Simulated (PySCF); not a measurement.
Rn⁺: ionisation energy

Rn⁺ [Xe] 4f14 5d10 6s2 6p5 (2P) → Rn²⁺ [Xe] 4f14 5d10 6s2 6p4 (3P), as a difference of total energies. Calculation: PySCF 2.14, in cc-pVDZ-PP with ECP60MDF; a scalar-relativistic core potential. Correlated levels: valence: 5s2 5p6 5d10 frozen. The calculations carry no spin-orbit coupling.

| method | ionisation energy (eV) |
| --- | --- |
| UHF | 18.917 |
| B3LYP | 20.041 |
| LDA | 20.224 |
| MP2 (valence) | 19.377 |
| SCS-MP2 (valence) | 19.357 |
| CCSD (valence) | 19.378 |
| CCSD(T) (valence) | 19.381 |

Problem. How much does correlation contribute at CCSD(T) (valence)?

Solution. 19.381 − (18.917) = 0.464 eV, measured against UHF.

Spin-orbit coupling is strong in these open shells (close to jj coupling). The scalar numbers leave it out and a first-order estimate fails, so it can dominate the gap to the real levels.

Errors of the correlated levels include the incompleteness of this basis and the frozen core.

For comparison: 18.99 ± 0.06 eV (theoretical estimate listed by NIST; NIST Atomic Spectra Database, ionization energies).
